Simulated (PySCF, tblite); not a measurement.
Isomers of C6H8F3N3. Calculated harmonic vibrations of the isolated species, GFN2-xTB (tblite), most abundant isotopes, no scaling. Against measured fundamentals such values can be off by several per cent, at times by over 20. One conformer each.

Electronic energies: PBE0/pcSseg-1 single points on the GFN2-xTB geometries (PySCF, gas phase).

| SMILES | electronic energy, lowest = 0 (kJ/mol) |
| --- | --- |
| CC(C)n1ncc(C(F)(F)F)n1 | 11.8 |
| CCCn1ncc(C(F)(F)F)n1 | 21.6 |
| CCn1nc(C)c(C(F)(F)F)n1 | 0.0 |
| CC(C)n1nncc1C(F)(F)F | 42.4 |
| CCn1nnc(C(F)(F)F)c1C | 24.1 |

Question: How do GFN2-xTB zero-point energies change the relative energies?

Answer: 
```csv
SMILES,ZPE (kJ/mol),of it from modes above 1550 cm⁻¹,electronic (kJ/mol),"with ZPE, lowest = 0 (kJ/mol)",lowest mode (cm⁻¹),rings
CCn1nc(C)c(C(F)(F)F)n1,377.9,145.1,0.0,0.0,14,1
CC(C)n1ncc(C(F)(F)F)n1,379.7,146.5,11.8,13.6,14,1
CCCn1ncc(C(F)(F)F)n1,380.8,145.6,21.6,24.6,12,1
CCn1nnc(C(F)(F)F)c1C,377.4,154.3,24.1,23.7,10,1
CC(C)n1nncc1C(F)(F)F,379.1,146.5,42.4,43.6,35,1
```

The zero-point energies span 3.4 kJ/mol, from `CCn1nnc(C(F)(F)F)c1C` to `CCCn1ncc(C(F)(F)F)n1`. The lowest isomer stays, but the order above it changes.

Question: And how do the electronic energies of GFN2-xTB itself compare?

Answer: `CCn1nc(C)c(C(F)(F)F)n1` 0.0; `CC(C)n1ncc(C(F)(F)F)n1` 11.0; `CCCn1ncc(C(F)(F)F)n1` 22.4; `CCn1nnc(C(F)(F)F)c1C` 18.4; `CC(C)n1nncc1C(F)(F)F` 36.5 kJ/mol, lowest = 0. Against the energies above, taken from the same isomer `CCn1nc(C)c(C(F)(F)F)n1`, the largest difference is 5.9 kJ/mol.

Wall time of the runs with 20 atoms in the input, where recorded: PBE0/pcSseg-1 NMR shielding in PySCF (5 runs), 52 s to 2.7 min each. They ran on one thread of Arm Neoverse V1 (where recorded). Some hosts were shared, so the times are rough.
